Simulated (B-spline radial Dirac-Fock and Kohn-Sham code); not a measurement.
# Core-level shifts of radon with charge state

Calculated with a radial atomic solver, using multi-electron Dirac-Fock with separately optimised hole states, Breit and Lamb-shift corrections added in first order. Each ion is free and in its tabulated ground configuration. No correlation.

Reference: Rn⁵⁴⁺, [Ar] 3d10 4s2 4p2, with 1s 101504.9 eV, 2s 21117.0 eV, 2p1/2 20402.8 eV, 3s 7385.4 eV, 3p1/2 7071.2 eV, Kα1 (K-L3) 83831.7 eV, Kβ1 (K-M3) 95084.5 eV. Shifts from it, in eV (a dash: the subshell is empty, belongs to an open shell averaged over j, or its hole state is left out as unreliable):

```
  ion      configuration       1s       2s    2p1/2       3s    3p1/2     Kα1      Kβ1
Rn⁵⁵⁺  [Ar] 3d10 4s2 4p1   +112.4   +101.4   +102.9    +89.0    +89.4  +11.12   +24.55
Rn⁵⁶⁺      [Ar] 3d10 4s2   +225.9   +203.7   +206.7   +178.6   +179.4  +22.48   +49.59
Rn⁵⁷⁺      [Ar] 3d10 4s1   +338.1   +304.3   +312.3        –   +272.1  +30.66   +70.76
Rn⁵⁸⁺          [Ar] 3d10   +455.7   +408.9   +418.8   +357.9   +365.4  +43.39   +96.72
Rn⁵⁹⁺           [Ar] 3d9   +656.8   +603.0   +615.5   +504.3   +514.7  +50.44  +155.32
Rn⁶⁰⁺           [Ar] 3d8   +860.4   +799.1   +814.5   +652.0   +665.2  +57.82  +215.09
Rn⁶¹⁺           [Ar] 3d7  +1066.4   +997.4  +1015.7   +801.0   +817.1  +65.51  +276.06
Rn⁶²⁺           [Ar] 3d6  +1274.9  +1197.8  +1219.1   +951.1   +970.3  +73.54  +338.21
Rn⁶³⁺           [Ar] 3d5  +1485.9  +1400.3  +1424.8  +1102.5  +1124.9  +81.91  +401.55
Rn⁶⁴⁺           [Ar] 3d4        ?        ?        ?        ?        ?       ?        ?
```

Question: Give the missing shifts for Rn⁶⁴⁺.

Answer: 1s +1699.3, 2s +1604.9, 2p1/2 +1632.7, 3s +1255.1, 3p1/2 +1280.8, Kα1 +90.62, Kβ1 +466.09 (eV).

Over this range K (1s) moves by +1699.3 eV and Kα1 by +90.6 eV: a line is a difference of two levels that shift in the same direction.
